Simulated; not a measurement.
`S[SiH2][CH2][GeH3]` + HCl → `Cl[SiH2][CH2][GeH3]` + H₂S at 298.15 K and 1 bar (ligand exchange at the Si–S bond).

Calculated with an electronic-structure code (gas phase, PBE0-D4/def2-TZVP geometries, no zero-point term in ΔE). CCSD(T)/CBS adds triple-zeta CCSD(T) − MP2 to the extrapolated MP2 energy (def2 sets, frozen cores). This one scheme is used for every species. For Ge outer-core shells are correlated without core-valence functions, which leaves a few kJ/mol of doubt a bond. Scalar relativity is left out up to krypton. Each species was taken in one conformer, which may not be the lowest.

| species | CCSD(T)/CBS energy (Eh) | H − E (kJ/mol) | S (J/(mol·K)) |
| --- | --- | --- | --- |
| `S[SiH2][CH2][GeH3]` | -2805.86196 | 226.3 | 376.5 |
| HCl | -460.38127 | 26.6 | 186.8 |
| `Cl[SiH2][CH2][GeH3]` | -2867.28596 | 203.7 | 372.5 |
| H₂S | -398.97279 | 49.9 | 205.7 |

H − E and S are ideal-gas, rigid-rotor, harmonic terms from PBE0-D4/def2-TZVP, for one conformer and one mirror image of each species. 1 Eh = 2625.50 kJ/mol, R = 8.31446 J/(mol·K).

By hand: ΔE, ΔH, ΔS and ΔG.

ΔE = (-2867.28596) + (-398.97279) − (-2805.86196) − (-460.38127) = -0.01552 Eh = -40.7 kJ/mol. Δ(H − E) = 203.7 + 49.9 − 226.3 − 26.6 = 0.7, so ΔH = -40.0 kJ/mol. ΔS = 372.5 + 205.7 − 376.5 − 186.8 = 14.9 J/(mol·K). ΔG = -40.0 − 298.15 × (14.9)/1000 = -44.4 kJ/mol.

By hand: the equilibrium constant, and the temperature at which ΔG would vanish if ΔH and ΔS stayed fixed.

log₁₀ K = −ΔG/(RT ln 10) = 7.8. ΔH and −TΔS have one sign here, so there is no such temperature.

The number of gas molecules stays the same, so ΔS is small and ΔH decides. A doubt of 5 kJ/mol in ΔE shifts log₁₀ K by 0.9 here. Other conformers and mirror images would add mixing entropy, several J/(mol·K) or more a flexible species. Modes under 60 cm⁻¹, often nearly free rotors, make the harmonic entropy too high. These are equilibria of isolated gas molecules and say nothing of rates. Largest T1 diagnostic: 0.011 (customary marks: 0.02 for closed shells, 0.045 for open ones).

Wall times of runs on species here (2 to 12 atoms): PBE0-D4/def2-TZVP relaxation (4 runs), 0.6 to 24 s each; PBE0-D4/def2-TZVP vibrational analysis (4 runs), 1.5 s to 2.8 min each. They ran on 2 to 4 threads of Intel Xeon 6975P-C or Intel Xeon Platinum 8581C (where recorded). Some hosts were shared with other jobs. The program was a development build.
